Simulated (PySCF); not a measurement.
Steps of a relaxation of Hg(NC)2

Hg(NC)2 (singlet). PySCF 2.14.0, RKS PBE0, Hg def2-SVP with ECP60, N def2-SVP, C def2-SVP; non-relativistic Hamiltonian with scalar-relativistic core potentials where named; density fitting; no spin-orbit coupling. Origin of the start: template. Columns: position (Å) and force (eV/Å). Energies are counted from the last step; some of the 16 steps are shown. Forces carry noise of the integration grid, about 0.01 to 0.03 eV/Å.

Run from Python with OMP_NUM_THREADS=2. Where DIIS fails, smearing, a level shift and second-order steps follow.
It took 54 s on 2 threads of Intel(R) Xeon(R) Platinum 8259CL CPU @ 2.50GHz (Skylake/Cascade Lake), on a shared host, from the converged density of the start.

```xyz
5
step 0  E = 1.098 eV
Hg    0.0000    0.0000   -0.2105     0.00    0.00    1.40
N     1.7996    0.0000    0.5949     1.16    0.00   -0.80
C     2.8767    0.0000    1.0769     0.08    0.00    0.10
N    -1.7996    0.0000    0.5949    -1.16    0.00   -0.80
C    -2.8767    0.0000    1.0769    -0.08    0.00    0.10
```

```xyz
5
step 5  E = 0.050 eV
Hg    0.0000    0.0000    0.4371     0.00    0.00   -0.05
N     1.9539    0.0000    0.4897    -0.14    0.00    0.09
C     3.0736    0.0000    0.8583     0.23    0.00   -0.07
N    -1.9539    0.0000    0.4897     0.14    0.00    0.09
C    -3.0736    0.0000    0.8583    -0.23    0.00   -0.07
```

```xyz
5
step 10  E = 0.004 eV
Hg    0.0000    0.0000    0.5929     0.00    0.00    0.01
N     1.9538    0.0000    0.6052     0.58    0.00    0.04
C     3.1367    0.0000    0.6650    -0.55    0.00   -0.05
N    -1.9538    0.0000    0.6052    -0.58    0.00    0.04
C    -3.1367    0.0000    0.6650     0.55    0.00   -0.05
```

Where does the relaxation end?

It converges at step 15 in D∞h:
```xyz
5
step 15  E = 0
Hg    0.0000    0.0000    0.6257
N     1.9553    0.0000    0.6261
C     3.1347    0.0000    0.6277
N    -1.9553    0.0000    0.6261
C    -3.1347    0.0000    0.6277
```

How did the contacts change?


```tsv
contact	start (Å)	end (Å)
Hg1–N2 (NC)	1.972	1.955
Hg1–N4 (NC)	1.972	1.955
```
